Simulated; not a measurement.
## Molecular dynamics of CH₇Al₂ClFNSi

input.yaml

```yaml
crystal:
  periodic: [false, false, false]
  atoms:
    - { symbol: C, position_ang: [0.648402, -1.398867, -1.488673] }
    - { symbol: Si, position_ang: [-0.415392, -0.291422, -0.389117] }
    - { symbol: "N", position_ang: [0.071678, -0.099541, 1.339855] }
    - { symbol: Al, position_ang: [-0.634028, 0.62899, 2.715897] }
    - { symbol: Al, position_ang: [0.064759, 1.766817, -1.393556] }
    - { symbol: F, position_ang: [0.739812, 1.866741, -2.921038] }
    - { symbol: Cl, position_ang: [0.747435, 3.386086, -0.12507] }
    - { symbol: H, position_ang: [1.364513, -1.944213, -0.867432] }
    - { symbol: H, position_ang: [0.040207, -2.162789, -1.970585] }
    - { symbol: H, position_ang: [1.182943, -0.774573, -2.179307] }
    - { symbol: H, position_ang: [-1.724387, -0.75069, -0.398258] }
    - { symbol: H, position_ang: [0.734178, -0.877352, 1.537131] }
    - { symbol: H, position_ang: [-2.078908, 1.202013, 2.539824] }
    - { symbol: H, position_ang: [0.177836, 0.325978, 3.957664] }
basis:
  gaussian: { orbitals: STO-3G }
hamiltonian:
  xc: b3lyp
  dispersion: d4
md:
  timestep: 2.0
  n_steps: 40
  ensemble: nvt_langevin
  temperature: 50.0
  initial_velocities: maxwell_boltzmann
  seed: 286070
  friction: 0.02
scf:
  lower_state_search: "off"
```

Run as:

```bash
$ dft run input.yaml --threads 1 --pin off --max-ram 2048MiB --backend cpu --events-out ev --progress --plain --runs-dir out
```

It goes on from the last frame of an earlier run, with new velocities.

Output, in part (step lines, the closing report, with atoms numbered from 0):

```
md step     0: t =     0.00 fs  T =    46.4 K  F+E_penalty+E_count = -38498.96412368 eV  E_kin = 0.084019 eV  (14 SCF iters)
[... lines left out ...]
Total energy: -38499.58778105 eV, -1414.8337549957 hartree
Atom 0 at     0.537459    -1.727855    -1.221782 Å, force     0.259550    -0.888174     0.487807 eV/Å
Atom 1 at    -0.374652    -0.290830    -0.386867 Å, force    -0.745300     0.582103     0.009596 eV/Å
Atom 2 at     0.084633    -0.325604     1.321550 Å, force    -0.381033     0.308631    -0.241119 eV/Å
Atom 3 at    -0.536637     0.699370     2.599831 Å, force    -0.308579     0.472781    -0.381228 eV/Å
Atom 4 at     0.253707     1.745505    -1.417295 Å, force    -0.139981    -0.080144     0.595499 eV/Å
Atom 5 at     0.531627     2.016100    -2.998692 Å, force    -0.012579     0.041281     0.134938 eV/Å
Atom 6 at     0.599630     3.469698    -0.182942 Å, force    -0.111811    -0.638793    -0.421003 eV/Å
Atom 7 at     1.110920    -2.307516    -0.459731 Å, force    -0.456270     0.341095    -0.274669 eV/Å
Atom 8 at    -0.113457    -2.465269    -1.728968 Å, force     0.096426     0.421180     0.074475 eV/Å
Atom 9 at     1.298867    -1.396134    -1.934252 Å, force    -0.090439     0.139092    -0.296296 eV/Å
Atom 10 at    -1.875627    -0.433332    -0.449799 Å, force     1.205424    -0.028083    -0.106979 eV/Å
Atom 11 at     0.941630    -0.894184     1.442577 Å, force     0.253424    -0.068281     0.288205 eV/Å
Atom 12 at    -1.762945     1.521477     2.215279 Å, force     0.437276    -0.401973     0.155745 eV/Å
Atom 13 at     0.162854     0.809601     3.920798 Å, force    -0.006109    -0.200716    -0.024971 eV/Å
Dipole moment:    -0.005974    -0.714074    -0.319707 e Å
```

The steps, from the saved trajectory:

```
time (fs)  T (K)  potential energy less start (eV)
      0.0     46                             0.000
      2.0     90                            -0.081
      4.0    151                            -0.199
      6.0    160                            -0.187
      8.0    220                            -0.335
     10.0    231                            -0.350
     12.0    190                            -0.300
     14.0    198                            -0.335
     16.0    235                            -0.443
     18.0    190                            -0.374
     20.0    189                            -0.393
     22.0    228                            -0.488
     24.0    175                            -0.416
     26.0    163                            -0.410
     28.0    163                            -0.460
     30.0    147                            -0.425
     32.0    123                            -0.396
     34.0    157                            -0.494
     36.0    119                            -0.461
     38.0    106                            -0.429
     40.0    136                            -0.524
     42.0    155                            -0.593
     44.0    150                            -0.567
     46.0    157                            -0.593
     48.0    149                            -0.596
     50.0    119                            -0.539
     52.0    132                            -0.586
     54.0    144                            -0.622
     56.0    134                            -0.616
     58.0    134                            -0.616
     60.0    154                            -0.667
     62.0    112                            -0.605
     64.0    104                            -0.594
     66.0    111                            -0.606
     68.0    111                            -0.615
     70.0    106                            -0.607
     72.0    113                            -0.613
     74.0    100                            -0.588
     76.0     91                            -0.572
     78.0     95                            -0.593
     80.0    115                            -0.623
```

All steps were run. The mean temperature of the second half is 150 % above the set value. A step of 2 fs is long for free X–H stretches (periods near 10 fs) and can bias their spread and the temperature. A run of 0.08 ps of so small a system gives no equilibrium averages. Limits of this set-up: minimal basis.

The same pairs are bonded in the first frame and the last. Pairs count as bonded within 1.25 times the sum of covalent radii (0.12 Å more for H–H).

Last frame:

```xyz
14
Properties=species:S:1:pos:R:3
C 0.537 -1.728 -1.222
Si -0.375 -0.291 -0.387
N 0.085 -0.326 1.322
Al -0.537 0.699 2.600
Al 0.254 1.746 -1.417
F 0.532 2.016 -2.999
Cl 0.600 3.470 -0.183
H 1.111 -2.308 -0.460
H -0.114 -2.465 -1.729
H 1.299 -1.396 -1.934
H -1.876 -0.433 -0.450
H 0.942 -0.894 1.443
H -1.763 1.522 2.215
H 0.163 0.810 3.921
```

Time of the run: 2.4 min on 1 thread of Arm Neoverse V1, on a shared host, peak memory 0.13 GiB.
